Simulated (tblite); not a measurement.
Compound: C3H4O3S2Si.
Structure used (GFN2-xTB), in Å, numbered top down from 1:
```xyz
13
C3H4O3S2Si angstrom
O      2.865    1.147    0.120
C      2.055    0.252    0.126
O      2.365   -1.012    0.363
Si     0.215    0.642   -0.230
O      0.155    2.233   -0.513
S     -0.631   -0.467   -1.860
C     -2.037   -1.022   -0.985
C     -2.244   -0.798    0.308
S     -1.146    0.091    1.335
H      3.319   -1.120    0.530
H      0.934    2.788   -0.469
H     -2.733   -1.577   -1.590
H     -3.121   -1.156    0.818
```

Calculated harmonic vibrations of the isolated species, GFN2-xTB (tblite), most abundant isotopes, no scaling. Errors from tens to a few hundred cm⁻¹ against measured bands are possible. One conformer, not necessarily the lowest.

Harmonic wavenumbers (cm⁻¹): 43.0, 62.1, 64.8, 112.3, 165.5, 187.4, 242.0, 287.4, 315.7, 365.0, 393.5, 454.2, 515.9, 535.0, 605.9, 686.3, 700.3, 707.1, 717.6, 767.3, 799.1, 812.7, 921.8, 1122.5, 1140.0, 1213.0, 1247.8, 1599.5, 1746.0, 3107.3, 3118.2, 3366.0, 3584.6.

A = 1550, B = 796.4, C = 742.5 MHz; mass 179.937 u (most abundant isotopes); point group Cs, symmetry number 1.

**Question.** What is the zero-point energy?

**Answer.** Half the sum of the wavenumbers: 15853 cm⁻¹ = 189.65 kJ/mol.

**Question.** Entropy at 350 K, 1 bar (ideal gas, RRHO, classical rotation)?

**Answer.** Translation 176.95, rotation 128.53, vibration 160.54: S = 466.0 J/(mol K).

**Question.** And Cp and H(350 K) − H(0)?

**Answer.** Cp = 179.13 J/(mol K), of which vibrations give 145.87 (their classical limit is 33 R = 274.4); H(350 K) − H(0) = 39.86 kJ/mol without the zero-point energy, 28.22 from vibrations.

**Question.** How do the functions run with temperature in this model?

**Answer.** 
| T (K) | S (J/(mol K)) | Cp (J/(mol K)) | H − H(0) (kJ/mol) | G − H(0) (kJ/mol) | ln q(vib) |
| --- | --- | --- | --- | --- | --- |
| 150 | 346.7 | 106.8 | 10.67 | -41.33 | 3.79 |
| 250 | 411.1 | 147.5 | 23.45 | -79.32 | 6.77 |
| 298.15 | 438.5 | 163.9 | 30.96 | -99.78 | 8.15 |
| 400 | 490.8 | 191.6 | 49.14 | -147.17 | 10.98 |
| 600 | 575.6 | 225.7 | 91.21 | -254.15 | 16.05 |
| 900 | 672.8 | 253.0 | 163.45 | -442.12 | 22.56 |

q(vib) and H(0) count from the zero-point level.

**Question.** Blend soft modes into free rotors: weight 1/[1 + (100 cm⁻¹/ν̃)⁴] for the oscillator and the rest for a rotor with moment μB/(μ + B), μ = h/(8π²ν), B = 10⁻⁴⁴ kg m². What vibrational entropy results?

**Answer.** 144.35 J/(mol K) in place of 160.54, which changes −T·S at 350 K by +5.66 kJ/mol.

**Question.** What must be added to the electronic energy to get the Gibbs energy at 350 K and 1 bar?

**Answer.** ZPE + [H(350 K) − H(0)] − T·S = 189.65 + 39.86 − 163.10 = 66.41 kJ/mol.

Hindered rotation and anharmonicity are outside this model. Other conformers, if any are populated, would add a mixing term that is left out.

Hardware: an Arm Neoverse N1 with one thread, on a shared host. Cost: 1.1 s. The figure is for the frequency step alone.
